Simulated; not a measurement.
Results of a calculation; reference values are marked as such.
Task: Pa+, 90 electrons, occupied as [Rn] 5f2 7s2. Level of theory: Dirac Kohn-Sham, PBEsol, spin-unpolarised, spherical densities, finite nucleus; open shells fill j = l - 1/2 first; Fermi nuclear charge, rms radius 5.6995 fm (a radial shooting solver on a logarithmic mesh with Libxc functionals). Some entries of the table are withheld. Estimate them.

| orbital | occ. | eigenvalue (eV) | <r> (bohr) | r(max) (bohr) |
|---|---|---|---|---|
| 1s1/2 | 2 | -112599.7 | 0.01389 | 0.008293 |
| 2s1/2 | 2 | -20949.73 | 0.05752 | 0.04940 |
| 2p1/2 | 2 | -20215.50 | 0.04661 | 0.03533 |
| 2p3/2 | 4 | -16592.42 | 0.05670 | 0.04413 |
| 3s1/2 | 2 | -5272.807 | 0.1497 | 0.1393 |
| 3p1/2 | 2 | -4934.412 | 0.1406 | 0.1290 |
| 3p3/2 | 4 | -4102.209 | 0.1588 | 0.1465 |
| 3d3/2 | 4 | -3556.102 | 0.1370 | 0.1128 |
| 3d5/2 | 6 | -3386.166 | 0.1424 | 0.1174 |
| 4s1/2 | 2 | -1337.787 | 0.3259 | 0.3103 |
| 4p1/2 | 2 | -1185.023 | 0.3243 | (1) |
| 4p3/2 | 4 | -969.2129 | 0.3606 | (2) |
| 4d3/2 | 4 | -723.0815 | 0.3579 | 0.3284 |
| 4d5/2 | 6 | -683.2530 | 0.3689 | 0.3383 |
| 4f5/2 | 6 | -359.9877 | 0.3597 | 0.2886 |
| 4f7/2 | 8 | -349.7206 | 0.3652 | 0.2930 |
| 5s1/2 | 2 | -299.7947 | 0.6830 | 0.6475 |
| 5p1/2 | 2 | (3) | 0.7116 | 0.6670 |
| 5p3/2 | 4 | (4) | 0.7912 | 0.7391 |
| 5d3/2 | 4 | -104.0886 | 0.8919 | 0.8028 |
| 5d5/2 | 6 | -96.6766 | 0.9206 | 0.8269 |
| 6s1/2 | 2 | -52.5826 | 1.511 | 1.387 |
| 6p1/2 | 2 | -35.6871 | 1.690 | 1.516 |
| 6p3/2 | 4 | -27.4183 | 1.920 | 1.708 |
| 7s1/2 | 2 | -9.7591 | 3.754 | 3.375 |
| 5f5/2 | 2 | -9.7169 | 1.540 | 1.104 |
| 5f7/2 | 0 | -9.0007 | 1.589 | 1.127 |

Result: 
(1) 4p1/2 r(max) (bohr): 0.3063
(2) 4p3/2 r(max) (bohr): 0.3405
(3) 5p1/2 eigenvalue (eV): -240.9041
(4) 5p3/2 eigenvalue (eV): -190.5935

The run behind this took 0.28 s of wall time on one thread (processor not recorded).
